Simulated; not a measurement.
C2H7FSn (charge +1): a saddle search.

in.yaml

```yaml
crystal:
  periodic: [false, false, false]
  atoms:
    - {symbol: Sn, position_ang: [1.314500, -0.336400, -0.775400]}
    - {symbol: F, position_ang: [-0.596400, -1.990300, -0.786800]}
    - {symbol: H, position_ang: [-0.862100, -0.901200, -0.901400]}
    - {symbol: C, position_ang: [1.209500, -0.014300, 1.462600]}
    - {symbol: C, position_ang: [-0.922700, 0.561200, -1.102600]}
    - {symbol: H, position_ang: [0.901700, 1.001500, 1.713500]}
    - {symbol: H, position_ang: [0.485400, -0.695900, 1.909200]}
    - {symbol: H, position_ang: [2.168600, -0.194600, 1.951300]}
    - {symbol: H, position_ang: [-1.665900, 0.533800, -0.298900]}
    - {symbol: H, position_ang: [-0.598000, 1.607600, -1.111500]}
    - {symbol: H, position_ang: [-1.434500, 0.428500, -2.060000]}
basis:
  gaussian: {orbitals: def2-SVP}
total_charge: 1
hamiltonian: {xc: pbe0, dispersion: d4}
saddle:
  max_steps: 30
  mode_guess:
    - [0.0220, 0.3116, -0.0629]
    - [-0.3355, -0.0195, -0.0379]
    - [-0.1139, -0.6911, 0.1557]
    - [0.0004, 0.0181, -0.0066]
    - [0.2095, 0.1812, -0.0265]
    - [-0.0159, 0.0064, 0.0218]
    - [0.0034, 0.0084, -0.0013]
    - [0.0037, -0.0007, -0.0069]
    - [0.2696, -0.1516, 0.0139]
    - [-0.1082, 0.2683, -0.0462]
    - [0.0648, 0.0689, -0.0032]
```

Launched with

```bash
dft run in.yaml --threads 8 --pin off --events-out ev --progress --plain --max-ram 19148MiB
```

What the program printed:

```
Functional definition: PBE0
  name "PBE0"
  cite "Adamo & Barone, J. Chem. Phys. 110, 6158 (1999) doi:10.1063/1.478522"
  cite "Perdew, Burke & Ernzerhof, Phys. Rev. Lett. 77, 3865 (1996) doi:10.1103/PhysRevLett.77.3865"
  parent pbe
  parameter a = 0.25
  parameter kappa = 0.804
  parameter beta = 0.06672455060314922
  exchange = (1 - a)*pbe_x(kappa = kappa, mu = beta*pi^2/3) + a*exact_x
  correlation = pbe_c(beta = beta)
1230 factors; integrals over basis functions are off by at most 4.5e-4 eV
mean field evaluation 1: about -10698.7973 eV, gradient 8.7e1 eV
mean field evaluation 2: about -10698.8400 eV, gradient 8.7e1 eV
mean field evaluation 4: about -10708.7988 eV, gradient 6.1e1 eV
mean field evaluation 8: about -10718.1153 eV, gradient 7.9e-1 eV
mean field evaluation 16: about -10718.1283 eV, gradient 1.5e-3 eV
mean field evaluation 32: about -10689.6668 eV, gradient 6.8e1 eV
mean field -10718.12825614 eV, -393.8839484047 hartree, gradient 6.6e-5 eV, S^2 0.750000; 3 other end points of the search recorded, 0 dependent functions left out
the calculation of the forces begins
reference -10718.12828319 eV, -393.8839493989 hartree; 25, 24 occupied and 78, 79 virtual orbitals, 1230 factors
these checks for a lower state are left out or cut short: stability, starts, cluster_reference, orbital_swaps, neighbouring_geometries, increment
1230 factors; integrals over basis functions are off by at most 4.5e-4 eV
mean field evaluation 64: about -10718.1463 eV, gradient 1.8e-3 eV
mean field -10718.14626138 eV, -393.8846100852 hartree, gradient 6.9e-6 eV, S^2 0.750000; 0 other end points of the search recorded, 0 dependent functions left out
the calculation of the forces begins
reference -10718.14628844 eV, -393.8846110797 hartree; 25, 24 occupied and 78, 79 virtual orbitals, 1230 factors
these checks for a lower state are left out or cut short: stability, starts, cluster_reference, orbital_swaps, neighbouring_geometries, increment
1230 factors; integrals over basis functions are off by at most 4.5e-4 eV
mean field -10718.13913428 eV, -393.8843481693 hartree, gradient 1.4e-6 eV, S^2 0.750000; 0 other end points of the search recorded, 0 dependent functions left out
the calculation of the forces begins
reference -10718.13916134 eV, -393.8843491636 hartree; 25, 24 occupied and 78, 79 virtual orbitals, 1230 factors
saddle step   1: F+E_penalty+E_count = -10718.28246086 eV  max|allowed force component| = 2.825e0 eV/Å  curvature = -5.4109 eV/Å²  mode residual = 3.51e0 eV/Å²  Δτ_max = 0.0000 Å  (1 rotations, 3 force calls, 151 SCF iters)  cluster: 3 rotations left out, max|force component along them| = 7.626e-8 eV/Å
saddle step   2: F+E_penalty+E_count = -10718.61085697 eV  max|allowed force component| = 1.862e0 eV/Å  curvature = -2.3309 eV/Å²  mode residual = 2.71e0 eV/Å²  Δτ_max = 0.2000 Å  (1 rotations, 3 force calls, 72 SCF iters)  cluster: 3 rotations left out, max|force component along them| = 9.754e-8 eV/Å
saddle step   3: F+E_penalty+E_count = -10718.78787703 eV  max|allowed force component| = 7.607e-1 eV/Å  curvature = -5.8439 eV/Å²  mode residual = 2.31e0 eV/Å²  Δτ_max = 0.1172 Å  (1 rotations, 3 force calls, 76 SCF iters)  cluster: 3 rotations left out, max|force component along them| = 7.938e-8 eV/Å
saddle step   4: F+E_penalty+E_count = -10718.81811353 eV  max|allowed force component| = 6.107e-1 eV/Å  curvature = -11.4201 eV/Å²  mode residual = 3.94e0 eV/Å²  Δτ_max = 0.1066 Å  (1 rotations, 3 force calls, 73 SCF iters)  cluster: 3 rotations left out, max|force component along them| = 6.004e-8 eV/Å
saddle step   5: F+E_penalty+E_count = -10718.87357022 eV  max|allowed force component| = 3.973e-1 eV/Å  curvature = -12.7147 eV/Å²  mode residual = 2.93e0 eV/Å²  Δτ_max = 0.0462 Å  (1 rotations, 3 force calls, 72 SCF iters)  cluster: 3 rotations left out, max|force component along them| = 1.127e-7 eV/Å
saddle step   6: F+E_penalty+E_count = -10718.89582347 eV  max|allowed force component| = 2.926e-1 eV/Å  curvature = -12.7356 eV/Å²  mode residual = 1.71e0 eV/Å²  Δτ_max = 0.0437 Å  (1 rotations, 3 force calls, 72 SCF iters)  cluster: 3 rotations left out, max|force component along them| = 5.105e-8 eV/Å
saddle step   7: F+E_penalty+E_count = -10718.90449239 eV  max|allowed force component| = 9.498e-2 eV/Å  curvature = -12.2964 eV/Å²  mode residual = 1.34e0 eV/Å²  Δτ_max = 0.0366 Å  (1 rotations, 3 force calls, 71 SCF iters)  cluster: 3 rotations left out, max|force component along them| = 4.002e-8 eV/Å
saddle step   8: F+E_penalty+E_count = -10718.90691785 eV  max|allowed force component| = 1.099e-1 eV/Å  curvature = -12.4220 eV/Å²  mode residual = 9.05e-1 eV/Å²  Δτ_max = 0.0279 Å  (1 rotations, 3 force calls, 69 SCF iters)  cluster: 3 rotations left out, max|force component along them| = 3.055e-8 eV/Å
saddle step   9: F+E_penalty+E_count = -10718.90895811 eV  max|allowed force component| = 8.404e-2 eV/Å  curvature = -12.3188 eV/Å²  mode residual = 6.52e-1 eV/Å²  Δτ_max = 0.0092 Å  (1 rotations, 3 force calls, 65 SCF iters)  cluster: 3 rotations left out, max|force component along them| = 3.015e-8 eV/Å
saddle step  10: F+E_penalty+E_count = -10718.90986570 eV  max|allowed force component| = 5.541e-2 eV/Å  curvature = -12.2702 eV/Å²  mode residual = 5.16e-1 eV/Å²  Δτ_max = 0.0101 Å  (1 rotations, 3 force calls, 65 SCF iters)  cluster: 3 rotations left out, max|force component along them| = 1.002e-7 eV/Å
saddle step  11: F+E_penalty+E_count = -10718.91090354 eV  max|allowed force component| = 3.021e-2 eV/Å  curvature = -12.2981 eV/Å²  mode residual = 5.43e-1 eV/Å²  Δτ_max = 0.0224 Å  (1 rotations, 5 force calls, 99 SCF iters)  cluster: 3 rotations left out, max|force component along them| = 3.934e-8 eV/Å
saddle step  12: F+E_penalty+E_count = -10718.91190296 eV  max|allowed force component| = 2.076e-2 eV/Å  curvature = -12.3075 eV/Å²  mode residual = 4.57e-1 eV/Å²  Δτ_max = 0.0232 Å  (1 rotations, 3 force calls, 64 SCF iters)  cluster: 3 rotations left out, max|force component along them| = 7.925e-8 eV/Å
saddle step  13: F+E_penalty+E_count = -10718.91239252 eV  max|allowed force component| = 2.396e-2 eV/Å  curvature = -12.3218 eV/Å²  mode residual = 3.84e-1 eV/Å²  Δτ_max = 0.0201 Å  (1 rotations, 3 force calls, 63 SCF iters)  cluster: 3 rotations left out, max|force component along them| = 2.706e-8 eV/Å
saddle step  14: F+E_penalty+E_count = -10718.91302696 eV  max|allowed force component| = 4.786e-2 eV/Å  curvature = -12.2871 eV/Å²  mode residual = 5.09e-1 eV/Å²  Δτ_max = 0.0204 Å  (1 rotations, 5 force calls, 93 SCF iters)  cluster: 3 rotations left out, max|force component along them| = 5.206e-8 eV/Å
saddle step  15: F+E_penalty+E_count = -10718.91264857 eV  max|allowed force component| = 5.438e-1 eV/Å  curvature = -12.0029 eV/Å²  mode residual = 2.08e0 eV/Å²  Δτ_max = 0.2000 Å  (1 rotations, 3 force calls, 67 SCF iters)  cluster: 3 rotations left out, max|force component along them| = 1.529e-7 eV/Å
saddle step  16: F+E_penalty+E_count = -10718.93242645 eV  max|allowed force component| = 8.428e-2 eV/Å  curvature = -12.2260 eV/Å²  mode residual = 9.36e-1 eV/Å²  Δτ_max = 0.0311 Å  (1 rotations, 3 force calls, 71 SCF iters)  cluster: 3 rotations left out, max|force component along them| = 2.718e-8 eV/Å
saddle step  17: F+E_penalty+E_count = -10718.93580382 eV  max|allowed force component| = 9.522e-2 eV/Å  curvature = -12.0535 eV/Å²  mode residual = 8.82e-1 eV/Å²  Δτ_max = 0.0190 Å  (1 rotations, 3 force calls, 63 SCF iters)  cluster: 3 rotations left out, max|force component along them| = 5.680e-8 eV/Å
saddle step  18: F+E_penalty+E_count = -10718.94167382 eV  max|allowed force component| = 9.284e-2 eV/Å  curvature = -11.7618 eV/Å²  mode residual = 8.76e-1 eV/Å²  Δτ_max = 0.0373 Å  (1 rotations, 3 force calls, 68 SCF iters)  cluster: 3 rotations left out, max|force component along them| = 7.262e-8 eV/Å
saddle step  19: F+E_penalty+E_count = -10718.94952677 eV  max|allowed force component| = 1.837e-1 eV/Å  curvature = -11.3273 eV/Å²  mode residual = 1.11e0 eV/Å²  Δτ_max = 0.0907 Å  (1 rotations, 3 force calls, 70 SCF iters)  cluster: 3 rotations left out, max|force component along them| = 2.644e-8 eV/Å
saddle step  20: F+E_penalty+E_count = -10718.95557468 eV  max|allowed force component| = 2.857e-1 eV/Å  curvature = -11.0341 eV/Å²  mode residual = 1.29e0 eV/Å²  Δτ_max = 0.0768 Å  (1 rotations, 3 force calls, 68 SCF iters)  cluster: 3 rotations left out, max|force component along them| = 2.624e-8 eV/Å
saddle step  21: F+E_penalty+E_count = -10718.96849787 eV  max|allowed force component| = 2.294e-1 eV/Å  curvature = -11.3374 eV/Å²  mode residual = 1.00e0 eV/Å²  Δτ_max = 0.0662 Å  (1 rotations, 3 force calls, 69 SCF iters)  cluster: 3 rotations left out, max|force component along them| = 2.886e-8 eV/Å
saddle step  22: F+E_penalty+E_count = -10718.98012352 eV  max|allowed force component| = 1.741e-1 eV/Å  curvature = -11.2877 eV/Å²  mode residual = 1.37e0 eV/Å²  Δτ_max = 0.0935 Å  (1 rotations, 3 force calls, 68 SCF iters)  cluster: 3 rotations left out, max|force component along them| = 6.890e-8 eV/Å
saddle step  23: F+E_penalty+E_count = -10718.98475396 eV  max|allowed force component| = 2.675e-1 eV/Å  curvature = -11.6895 eV/Å²  mode residual = 1.45e0 eV/Å²  Δτ_max = 0.1014 Å  (1 rotations, 3 force calls, 68 SCF iters)  cluster: 3 rotations left out, max|force component along them| = 4.688e-8 eV/Å
saddle step  24: F+E_penalty+E_count = -10718.96362504 eV  max|allowed force component| = 7.590e-1 eV/Å  curvature = -11.9351 eV/Å²  mode residual = 1.01e0 eV/Å²  Δτ_max = 0.0486 Å  (1 rotations, 3 force calls, 71 SCF iters)  cluster: 3 rotations left out, max|force component along them| = 3.520e-8 eV/Å
saddle step  25: F+E_penalty+E_count = -10718.98786105 eV  max|allowed force component| = 1.066e-1 eV/Å  curvature = -11.1403 eV/Å²  mode residual = 5.58e-1 eV/Å²  Δτ_max = 0.0305 Å  (1 rotations, 3 force calls, 71 SCF iters)  cluster: 3 rotations left out, max|force component along them| = 2.836e-8 eV/Å
saddle step  26: F+E_penalty+E_count = -10718.99077237 eV  max|allowed force component| = 7.528e-2 eV/Å  curvature = -11.2759 eV/Å²  mode residual = 3.37e-1 eV/Å²  Δτ_max = 0.0168 Å  (1 rotations, 3 force calls, 64 SCF iters)  cluster: 3 rotations left out, max|force component along them| = 6.325e-8 eV/Å
saddle step  27: F+E_penalty+E_count = -10718.99345300 eV  max|allowed force component| = 1.105e-1 eV/Å  curvature = -11.2236 eV/Å²  mode residual = 3.74e-1 eV/Å²  Δτ_max = 0.0253 Å  (1 rotations, 3 force calls, 71 SCF iters)  cluster: 3 rotations left out, max|force component along them| = 3.190e-8 eV/Å
saddle step  28: F+E_penalty+E_count = -10718.99580929 eV  max|allowed force component| = 1.341e-1 eV/Å  curvature = -10.8536 eV/Å²  mode residual = 5.48e-1 eV/Å²  Δτ_max = 0.0416 Å  (1 rotations, 3 force calls, 70 SCF iters)  cluster: 3 rotations left out, max|force component along them| = 2.742e-8 eV/Å
saddle step  29: F+E_penalty+E_count = -10718.99735893 eV  max|allowed force component| = 6.030e-2 eV/Å  curvature = -10.9558 eV/Å²  mode residual = 5.80e-1 eV/Å²  Δτ_max = 0.0261 Å  (1 rotations, 3 force calls, 70 SCF iters)  cluster: 3 rotations left out, max|force component along them| = 2.897e-8 eV/Å
saddle step  30: F+E_penalty+E_count = -10718.99831071 eV  max|allowed force component| = 4.172e-2 eV/Å  curvature = -11.0037 eV/Å²  mode residual = 2.73e-1 eV/Å²  Δτ_max = 0.0072 Å  (1 rotations, 5 force calls, 94 SCF iters)  cluster: 3 rotations left out, max|force component along them| = 4.748e-8 eV/Å
Error: the saddle search did not converge after 30 steps: max|allowed force component| = 4.17e-2 eV/Å (threshold 5.0e-2). At the last step the curvature along the mode is -11.004 eV/Å² (extrapolated from the last rotation, not read by a force call), negative; but by what was read across the mode the geometry is too far from a stationary point (`saddle.f_tol`), with an estimated 0.078 Å left to move. The search steps on across the mode. To go on, set a larger `saddle.max_steps` (a set value also replaces the default of 250 for a search that goes on from a second negative curvature). Where this run's directory can be resumed (`checkpoint.write`), a resume goes on for up to `saddle.max_steps` more
F+E_penalty+E_count at the last step = -10718.99831071 eV
to start another search from the last step: its geometry and its mode (saddle.mode_guess, Cartesian):
  atoms:
    - { symbol: Sn, position_ang: [1.08267998, -0.11581938, -0.49090418] }
    - { symbol: F, position_ang: [-0.12723436, -1.76542001, -0.93229382] }
    - { symbol: H, position_ang: [-0.77357617, -0.72922311, -1.17333160] }
    - { symbol: C, position_ang: [1.22512125, -0.11862740, 1.69809615] }
    - { symbol: C, position_ang: [-1.02807068, 0.60436433, -1.19031260] }
    - { symbol: H, position_ang: [0.95180739, 0.89693317, 2.01888998] }
    - { symbol: H, position_ang: [0.49347495, -0.88149838, 2.00405493] }
    - { symbol: H, position_ang: [2.25421048, -0.37751290, 1.97729441] }
    - { symbol: H, position_ang: [-1.44410059, 1.07921756, -0.28942895] }
    - { symbol: H, position_ang: [-0.75230714, 1.34514479, -1.95479491] }
    - { symbol: H, position_ang: [-1.88190511, 0.06234134, -1.66726942] }
  mode_guess:
    - [-0.03921717, 0.27498079, 0.02367276]
    - [-0.39683472, 0.17624075, -0.11945565]
    - [0.11679771, -0.73926676, 0.01525119]
    - [0.01081740, -0.00516385, -0.03520680]
    - [0.13514609, 0.16605407, 0.02778536]
    - [0.00139086, -0.01343338, 0.00724097]
    - [0.00783559, 0.00931306, 0.00251831]
    - [-0.00278466, -0.00264401, 0.01503522]
    - [0.00092116, 0.08915393, -0.00144634]
    - [-0.06826464, 0.15626501, -0.01280969]
    - [0.23419238, -0.11149961, 0.07741468]


[the SCF lines of later steps are left out]
```

Hardware: 8 CPU threads of an Intel Xeon 6975P-C, shared host. Wall time about 59 s.


The run did not converge within its limit. The charge typed is one more than that of the intended reaction, so any result belongs to that ion.